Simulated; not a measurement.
Values are calculated unless marked as measured or tabulated.
Q: Mt, configuration [Rn] 5f14 6d7 7s2 (a chosen configuration; the ground configuration is not known). Code: a radial shooting solver on a logarithmic mesh with Libxc functionals. Model: Dirac Kohn-Sham, PBE, spin-unpolarised, spherical densities, finite nucleus; open shells fill j = l - 1/2 first; Fermi nuclear charge, rms radius 6.02 fm (estimated from 0.836 A^(1/3) + 0.57 fm).

Spin-orbit splittings of the eigenvalues, e(l+1/2) - e(l-1/2), with zeta = 2 splitting/(2l+1) and mean radii in bohr:

shell  occ.  splitting (eV)  zeta (eV)  <r> j=l-1/2  <r> j=l+1/2
2p        6            9296       6197      0.03319      0.04605
3p        6            2233       1489       0.1038       0.1267
3d       10           394.8      157.9       0.1082       0.1145
4p        6               ?          ?       0.2364       0.2786
4d       10           104.5      41.82       0.2703       0.2818
4f       14           30.39      8.683       0.2615       0.2669
5p        6           175.6      117.1       0.4885       0.5731
5d       10           25.24      10.10       0.6109       0.6372
5f       14           4.911      1.403       0.7681       0.7877
6p        6           33.36      22.24        1.082        1.330
6d        7           2.173     0.8693        1.899        2.090

Estimate the 4p splitting.

A: 628.9 eV (zeta = 419.3 eV).

Time and hardware: the run behind this took 0.41 s of wall time on one thread (processor not recorded).
